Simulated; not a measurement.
Values are calculated unless marked as measured or tabulated.
K4+, configuration [Ne] 3s2 3p3 (the NIST ground configuration). Code: a radial shooting solver on a logarithmic mesh with Libxc functionals. Model: scalar-relativistic Kohn-Sham, revPBE, spin-unpolarised, spherical densities, point nucleus.

Normalised radial functions P(r) = r R(r), r in bohr:

```
   r/bohr * 2s (the largest magnitude, 1.69, reaches the edge; | marks zero)
 0.003761                             |  *
 0.004207                             |  *
 0.004743                             |  *
 0.005348                             |   *
 0.005981                             |   *
 0.006744                             |    *
 0.007543                             |    *
 0.008505                             |    *
 0.009513                             |     *
  0.01073                             |      *
  0.01209                             |      *
  0.01353                             |       *
  0.01525                             |        *
  0.01706                             |        *
  0.01923                             |         *
  0.02169                             |          *
  0.02426                             |          *
  0.02735                             |           *
  0.03059                             |           *
  0.03449                             |            *
  0.03889                             |            *
  0.04349                             |            *
  0.04904                             |            *
  0.05485                             |           *
  0.06185                             |          *
  0.06917                             |         *
  0.07799                             |       *
  0.08794                             |     *
  0.09836                             |  *
   0.1109                             *
    0.124                         *   |
   0.1399                     *       |
   0.1577                 *           |
   0.1764              *              |
   0.1989          *                  |
   0.2224       *                     |
   0.2508    *                        |
   0.2805   *                         |
   0.3163  *                          |
   0.3566   *                         |
   0.3989    *                        |
   0.4497       *                     |
    0.503         *                   |
   0.5672             *               |
   0.6395                 *           |
   0.7153                    *        |
   0.8064                       *     |
    0.902                         *   |
    1.017                          *  |
    1.147                            *|
    1.283                            *|
    1.446                             *
    1.617                             *
    1.824                             *
     2.04                             *
      2.3                             *
    2.593                             *
      2.9                             *
     3.27                             *
    3.658                             *
    4.124                             *
```

2s: eigenvalue -416.98 eV, 1 radial node at r = 0.110 bohr, <r> = 0.386 bohr, 90 % of the charge inside 0.602 bohr.

Run time: the run behind this took 0.05 s (wall time) on one thread (processor not recorded).
